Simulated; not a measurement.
Start from `CC/C=[CH]/[AlH2]` and change one atom or group to get `C=[CH][AlH2]`.

PBE0-D4/def2-TZVP geometries, multiplicity 1. Each molecule was computed in one conformer, which needn't be the lowest.

```
                                          property  `CC/C=[CH]/[AlH2]`
               LUMO energy (B3LYP/def2-TZVPP) / eV               -1.68
    size of the dipole moment (PBE/def2-TZVPP) / D                1.70
             HOMO energy (ωB97M-V/def2-TZVPP) / eV               -9.85
size of the dipole moment (ωB97M-V/def2-TZVPP) / D                1.51
                LUMO energy (PBE0/def2-TZVPP) / eV               -1.47
                HOMO energy (PBE0/def2-TZVPP) / eV               -7.65
```

Q: What does the change do to each property? (Estimate.)

A: Computed: 
```tsv
property	`C=[CH][AlH2]`	shift
LUMO energy (B3LYP/def2-TZVPP) / eV	-1.87	-0.19
size of the dipole moment (PBE/def2-TZVPP) / D	0.92	-0.78
HOMO energy (ωB97M-V/def2-TZVPP) / eV	-10.32	-0.47
size of the dipole moment (ωB97M-V/def2-TZVPP) / D	0.84	-0.67
LUMO energy (PBE0/def2-TZVPP) / eV	-1.66	-0.19
HOMO energy (PBE0/def2-TZVPP) / eV	-8.09	-0.44
```

With PBE0 the HOMO falls by 0.44 eV and the LUMO falls by 0.19 eV, so the gap widens by about 0.25 eV. PBE moves the HOMO by -0.20 eV and ωB97M-V by -0.47 eV. Dipoles are sizes alone; their direction can turn.

B3LYP here is the variant with VWN-RPA as its local correlation; programs differ in this.

Positive LUMOs are unbound, so they and the gaps depend on the basis.

Wall-clock times of runs on species here (8 to 14 atoms): PBE0-D4/def2-TZVPP single point (2 runs), 3.2 to 3.4 s each on 2 to 4 threads; B97M-V/def2-TZVPP single point, 12 s on 2 threads; PBE0-D4/def2-TZVP relaxation (2 runs), 22 to 31 s each on 2 to 4 threads; PBE0-D4/def2-TZVP vibrational analysis, 1.8 min on 2 threads. The processor was Arm Neoverse V1 (where recorded). Some hosts were shared with other jobs. The program was a development build.
